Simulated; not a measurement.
All-electron atom: Bh+ in [Rn] 5f13 6d6 7p1 (not the ground configuration).

Method: scalar-relativistic Kohn-Sham, SCAN, spin-polarised, spherical densities, finite nucleus; open shells are filled with parallel spins first (spin-orbit coupling, left out, can overturn this in heavy ions); meta-GGA in the generalised Kohn-Sham scheme; Fermi nuclear charge, rms radius 5.97 fm (estimated from 0.836 A^(1/3) + 0.57 fm); computed with a radial shooting solver on a logarithmic mesh with Libxc functionals.

Energy parts (eV):
| part | energy |
|---|---|
| total | -1128840.84 |
| kinetic | 1439879.20 |
| electron-nucleus | -2958237.57 |
| Hartree | 406543.64 |
| exchange-correlation | -17026.11 |

Orbitals (lengths in bohr, moments of r in powers of bohr; <r^-3> diverges for s and p1/2):
orbital,occ.,eigenvalue (eV),<r>,<1/r>,<r^-3>,<r^2>
1s up,1,-170046.9,0.01069,166.9,-,0.0001649
1s down,1,-170046.9,0.01069,166.9,-,0.0001649
2s up,1,-33911.06,0.04481,39.45,-,0.002410
2s down,1,-33910.96,0.04481,39.45,-,0.002410
2p up,3,-26280.06,0.04411,29.47,93320,0.002396
2p down,3,-26279.95,0.04411,29.47,93320,0.002396
3s up,1,-8996.873,0.1164,14.22,-,0.01557
3s down,1,-8996.667,0.1164,14.22,-,0.01557
3p up,3,-6940.618,0.1246,11.51,24090,0.01807
3p down,3,-6940.365,0.1246,11.51,24100,0.01807
3d up,5,-5563.056,0.1146,10.43,2255,0.01534
3d down,5,-5562.777,0.1146,10.43,2255,0.01534
4s up,1,-2519.042,0.2488,6.224,-,0.06989
4s down,1,-2518.766,0.2489,6.223,-,0.06989
4p up,3,-1850.940,0.2754,5.198,6850,0.08611
4p down,3,-1850.726,0.2754,5.198,6849,0.08610
4d up,5,-1323.675,0.2845,4.665,601.4,0.09301
4d down,5,-1323.407,0.2845,4.665,601.3,0.09299
4f up,7,-816.8890,0.2721,4.312,140.3,0.08552
4f down,7,-816.5155,0.2720,4.312,140.3,0.08550
5s up,1,-631.7612,0.4973,2.914,-,0.2762
5s down,1,-630.5095,0.4971,2.916,-,0.2760
5p up,3,-413.5623,0.5683,2.435,1868,0.3621
5p down,3,-412.1743,0.5682,2.435,1869,0.3620
5d up,5,-225.3434,0.6456,2.074,143.4,0.4721
5d down,5,-223.9789,0.6453,2.074,143.5,0.4716
5f up,7,-52.4344,0.8173,1.598,22.23,0.7860
5f down,6,-50.9915,0.8140,1.602,22.35,0.7784
6s up,1,-111.5119,1.051,1.282,-,1.231
6s down,1,-109.6123,1.047,1.288,-,1.222
6p up,3,-57.4607,1.318,0.9851,321.2,1.949
6p down,3,-55.0575,1.311,0.9911,326.5,1.927
6d up,5,-16.0281,1.970,0.6483,12.75,4.493
6d down,1,-13.0532,1.957,0.6559,13.22,4.452
7p up,1,-8.4416,3.618,0.3457,35.94,14.76

The highest occupied level is 7p up at -8.442 eV. Spin moment in Bohr magnetons: 6.

Empty levels of this run are not shown, since the potential may be unsettled where no density lies.

Cost: the run behind this took 0.44 s of wall time on one thread (processor not recorded).
